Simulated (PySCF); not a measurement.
# Structure elucidation problem

An unknown has the formula C6H9PSi. Its calculated NMR data are:

$^{1}$H NMR (500 MHz, computed): δ 8.28 (m, 1H), 8.04 (m, 1H), 7.73 (m, 1H), 4.76 (m, 3H), 2.93 (m, 3H).

$^{13}$C{$^{1}$H} NMR (computed): δ 181.7 (C), 171.4 (C), 143.1 (CH), 139.3 (CH), 133.2 (CH), 27.7 (CH3).

No solvent model, rapidly exchanging positions averaged, a single conformation, non-relativistic Hamiltonian. Shieldings: GIAO PBE0/pcSseg-1; structure optimised with GFN2-xTB; PySCF.

Scale: $^{1}$H (σref 31.72), $^{13}$C (σref 186.93) vs TMS (reference shieldings calculated alike).

Which candidate is it?
A. Cc1cc([SiH3])ccp1
B. Cc1cpcc([SiH3])c1
C. [SiH3]Pc1ccccc1
D. Cc1cccc([SiH3])p1

Results:

D. 

6 carbon signals for 6 carbons: no two carbons are equivalent. Carbon types of the structure: 2 × C, 3 × CH, 1 × CH3, leaving 3 H on heteroatoms. δC 181.7, 171.4: substituted aromatic carbon. δC 143.1, 139.3, 133.2: aromatic CH. δC 27.7: methyl carbon on an aromatic ring; saturated and bonded to C and H only. δH 8.28, 8.04, 7.73: hydrogen on an aromatic CH; the ring current deshields protons in the ring plane. δH 2.93: hydrogen on a methyl carbon on an aromatic ring; benzylic-type position, deshielded by the ring.

The others: Cc1cpcc([SiH3])c1 has carbons computed at 170.0, 165.5, 146.0, 141.7, 141.5, 28.6; Cc1cc([SiH3])ccp1 has carbons computed at 178.9, 164.4, 145.9, 142.0, 136.7, 27.9; [SiH3]Pc1ccccc1 would give 4 carbon signals, not 6.

Splittings by $^{31}$P in the carbon and heteronuclear signals aren't shown, as no couplings were computed. Shifts are as computed. Against solution values, carbons near 30 ppm lie about +3 ppm off and those near 130 ppm about +5 ppm. Of 1211 compounds with measured shifts, 218 miss one by over three times the rms of a fit or turn the order of signals round; such compounds aren't used in these exercises. No couplings were computed; multiplicities are counted from neighbouring protons, with m where these are inequivalent, close in shift, in a saturated or five-membered ring or joined by F or P, and br s for small geminal =CH2 splittings.

Run times: 4 timed runs behind this (PBE0/pcSseg-1 NMR shielding; inputs of 17 atoms) took 26 to 94 s of wall time each, on one thread of Arm Neoverse V1 or Arm Neoverse V2 (where recorded). Some hosts were shared with other jobs, which can slow a run.
